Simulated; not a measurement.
Ligand exchange: Hf(CH3)Cl3 + BiCl3 → HfCl4 + Bi(CH3)Cl2

Species: Hf(CH3)Cl3, singlet; BiCl3 (bismuth trichloride) `[Cl][Bi]([Cl])[Cl]`, singlet; HfCl4 (hafnium tetrachloride) `[Cl][Hf]([Cl])([Cl])[Cl]`, singlet; Bi(CH3)Cl2, singlet. The partners trade CH3 for Cl: Hf–CH3 and Bi–Cl bonds give way to Hf–Cl and Bi–CH3.

Shapes, held fixed at every level: PBE0-D4/def2-TZVP. Programs: an electronic-structure code. The zero-point and thermal change to 298 K, harmonic and unscaled (PBE0-D4/def2-TZVP), is +3.8 kJ/mol.

```json
{"level": "HF/def2-TZVPP", "kind": "Hartree–Fock", "ΔH(298 K) (kJ/mol)": "-93.8", "less CCSD(T)/def2-TZVPP": "+1.4", "core time (sum over the molecules)": "–"}
{"level": "r2SCAN-D4/def2-TZVPP", "kind": "meta-GGA", "ΔH(298 K) (kJ/mol)": "-82.2", "less CCSD(T)/def2-TZVPP": "+13.0", "core time (sum over the molecules)": "90 s"}
{"level": "B3LYP-D4/def2-TZVPP", "kind": "global hybrid", "ΔH(298 K) (kJ/mol)": "-80.5", "less CCSD(T)/def2-TZVPP": "+14.7", "core time (sum over the molecules)": "86 s"}
{"level": "BHLYP-D4/def2-TZVPP", "kind": "global hybrid", "ΔH(298 K) (kJ/mol)": "-86.6", "less CCSD(T)/def2-TZVPP": "+8.6", "core time (sum over the molecules)": "60 s"}
{"level": "PBE0-D4/def2-TZVPP", "kind": "global hybrid", "ΔH(298 K) (kJ/mol)": "-83.5", "less CCSD(T)/def2-TZVPP": "+11.7", "core time (sum over the molecules)": "58 s"}
{"level": "wB97X-V/def2-TZVPP", "kind": "range-separated hybrid", "ΔH(298 K) (kJ/mol)": "-87.0", "less CCSD(T)/def2-TZVPP": "+8.2", "core time (sum over the molecules)": "2.3 min"}
{"level": "MP2/def2-SVP", "kind": "perturbation theory", "ΔH(298 K) (kJ/mol)": "-101.8", "less CCSD(T)/def2-TZVPP": "-6.6", "core time (sum over the molecules)": "–"}
{"level": "CCSD(T)/def2-TZVPP", "kind": "coupled cluster or CI", "ΔH(298 K) (kJ/mol)": "-95.2", "less CCSD(T)/def2-TZVPP": "0.0", "core time (sum over the molecules)": "23 min"}
```

The highest level, CCSD(T)/def2-TZVPP, gives ΔH(298 K) = -95.2 kJ/mol; the levels span -101.8 to -80.5. The column of differences is taken from that level and isn't an error. No measured value is set beside it here. For atoms past krypton def2 sets carry core potentials with scalar relativity. Outer-core shells of Bi, Hf are correlated, in sets that cover them unevenly. Core time is wall time times threads, on shared x86 and Arm servers, and rough.

Time and hardware: 32 timed runs behind this (inputs of 4 to 8 atoms) needed 2.3 s to 3.2 min of wall time each (median 7 s), on 2 to 4 threads of AMD EPYC 7B13 or Arm Neoverse V1 (where recorded). For example: CCSD(T)/def2-SVP single point (4 runs), 2.8 to 7.5 s each; PBE0-D4/def2-TZVPP single point (4 runs), 2.3 to 6.5 s each; B3LYP-D4/def2-TZVPP single point (4 runs), 3.5 to 10 s each; r2SCAN-D4/def2-TZVPP single point (4 runs), 3.3 to 12 s each; CCSD(T)/def2-TZVPP single point (4 runs), 50 s to 3.2 min each; PBE0-D4/def2-TZVP vibrational analysis (4 runs), 66 s to 2.2 min each. This isn't a like-for-like benchmark. Some hosts were shared with other jobs. The program was a development build.
